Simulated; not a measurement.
`C#[C][GeH2][GaH2]` + `B1CN1` → `[GaH2][N]1BC1` + `C#[C][GeH3]` at 700 K and 1 bar (cleavage of the Ga–Ge bond).

Isolated molecules relaxed with PBE0-D4/def2-TZVP; ΔE leaves out vibrations. CCSD(T)/CBS is the MP2 limit (def2-TZVPP, def2-QZVPP) plus CCSD(T) − MP2 in def2-TZVPP, frozen cores. This one scheme is used for every species. For Ga, Ge outer-core shells are correlated without core-valence functions, which leaves a few kJ/mol of doubt a bond. Scalar relativity is left out up to krypton.

```tsv
species	CCSD(T)/CBS energy (Eh)	H − E (kJ/mol)	S (J/(mol·K))
`C#[C][GeH2][GaH2]`	-4079.08460	203.8	488.1
`B1CN1`	-119.91915	185.9	321.1
`[GaH2][N]1BC1`	-2044.47092	218.1	420.9
`C#[C][GeH3]`	-2154.54588	164.2	361.6
```

H − E and S are ideal-gas, rigid-rotor, harmonic terms from PBE0-D4/def2-TZVP. 1 Eh = 2625.50 kJ/mol, R = 8.31446 J/(mol·K).

Problem. By hand: ΔE, ΔH, ΔS and ΔG.

Solution. ΔE = (-2044.47092) + (-2154.54588) − (-4079.08460) − (-119.91915) = -0.01305 Eh = -34.3 kJ/mol. Δ(H − E) = 218.1 + 164.2 − 203.8 − 185.9 = -7.4, so ΔH = -41.7 kJ/mol. ΔS = 420.9 + 361.6 − 488.1 − 321.1 = -26.7 J/(mol·K). ΔG = -41.7 − 700 × (-26.7)/1000 = -23.0 kJ/mol.

Problem. By hand: the equilibrium constant, and the temperature at which ΔG would vanish if ΔH and ΔS stayed fixed.

Solution. log₁₀ K = −ΔG/(RT ln 10) = 1.7. ΔG = 0 at ΔH/ΔS = 1562 K.

TΔS isn't small against ΔH here. A doubt of 5 kJ/mol in ΔE shifts log₁₀ K by 0.4 here. Modes under 60 cm⁻¹, often nearly free rotors, make the harmonic entropy too high. These are equilibria of isolated gas molecules and say nothing of rates. Largest T1 diagnostic: 0.014 (customary marks: 0.02 for closed shells, 0.045 for open ones).

Wall times of runs on species here (7 to 9 atoms): PBE0-D4/def2-TZVPP single point (4 runs), 1.1 to 4.2 s each on 2 to 4 threads; PBE0-D4/def2-TZVP relaxation (4 runs), 7 to 83 s each on 2 to 4 threads; CCSD(T)/def2-TZVPP single point (4 runs), 8 s to 2.3 min each on 2 to 4 threads; CCSD(T)/def2-QZVPP single point, 8.6 min on 2 threads. They ran on various Arm Neoverse and Intel Xeon processors (where recorded). Some hosts were shared, so the times are rough. The program was a development build.
